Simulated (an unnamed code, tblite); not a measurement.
Species of one formula, C3H10Ge (singlet), each relaxed with PBE-D4/def2-SVP in the unnamed code.

The xTB rows come from tblite. Correlated methods freeze 12 core orbitals; core or outer-core shells of Ge are correlated, in sets that lack core-valence functions.

Other spin states weren't relaxed.

A: Ge(iPr)H3 (C₃H₁₀Ge)

B: GeH2MeEt (C3H10Ge)

C: GeHMe3 (C3H10Ge)

Question: Estimate which lies lowest at each level, and how far above it the others are (eV).

Answer: 
| level | A | B | C |
| --- | --- | --- | --- |
| GFN1-xTB | 0.00 | 0.07 | 0.10 |
| GFN2-xTB | 0.00 | 0.10 | 0.13 |
| HF/STO-3G | 0.95 | 0.50 | 0.00 |
| HF/def2-SVP | 0.60 | 0.32 | 0.00 |
| HF/def2-TZVP | 0.72 | 0.38 | 0.00 |
| PBE-D4/def2-SVP | 0.56 | 0.33 | 0.00 |
| PBE-D4/def2-TZVP | 0.71 | 0.40 | 0.00 |
| BLYP-D4/def2-TZVP | 0.71 | 0.40 | 0.00 |
| r2SCAN-D4/def2-TZVP | 0.75 | 0.43 | 0.00 |
| PBE0-D4/def2-SVP | 0.59 | 0.34 | 0.00 |
| PBE0-D4/def2-TZVP | 0.72 | 0.41 | 0.00 |
| r2SCAN0-D4/def2-TZVP | 0.75 | 0.43 | 0.00 |
| ωB97X-V/def2-TZVP | 0.70 | 0.40 | 0.00 |
| MP2/def2-SVP | 0.54 | 0.33 | 0.00 |
| MP2/def2-TZVP | 0.82 | 0.48 | 0.00 |
| CCSD/def2-SVP | 0.49 | 0.29 | 0.00 |
| CCSD(T)/def2-SVP | 0.48 | 0.29 | 0.00 |
Point groups (tolerance 0.1 Å): A not assigned, B Cs, C C3v. From def2-SVP to def2-TZVP the PBE0 values move by up to 0.13 eV, so results in the small set are rough.

Time and hardware: inputs of 14 atoms, on Arm Neoverse V1. CCSD(T)/def2-SVP single point in the unnamed code (3 runs), 14 s each on 4 threads. The hosts were shared with other jobs. The unnamed code was a development build.
